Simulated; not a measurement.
Values are calculated unless marked as measured or tabulated.
Q: These are the eigenvalues of the occupied orbitals of an atom or ion with whole-number occupations (hartree). Level of theory: non-relativistic Kohn-Sham, PBE, spin-polarised, spherical densities, point nucleus (a radial shooting solver on a logarithmic mesh with Libxc functionals).

| orbital | eigenvalue |
|---|---|
| 1s | -4667.806 |
| 2s | -828.3452 |
| 2p | -804.5169 |
| 3s | -216.5622 |
| 3p | -204.6044 |
| 3d | -182.2567 |
| 4s | -57.89064 |
| 4p | -52.14435 |
| 4d | -41.36934 |
| 4f | -26.25928 |
| 5s | -12.93996 |
| 5p | -10.55400 |
| 5d | -6.29042 |
| 6s | -1.96501 |
| 6p | -1.30446 |
| 5f | -1.15968 |
| 7s | -0.35422 |

Which element is it, and in what charge state? The configuration may be excited. Open shells, if any, are filled with parallel spins first.

A: Z = 103, lawrencium, charge +1: Lr+ in [Rn] 5f14 7s2. The list shows which subshells hold electrons but not how many an open one holds; the 1s level, -4667.8 hartree, gives Z - s = 96.6 by -(Z - s)^2/2, which with screening narrows Z to a few neighbours, and the depths of the outer levels then fix element, charge and occupations together.

Run time: the calculation behind this needed 0.39 s on one thread (processor not recorded).
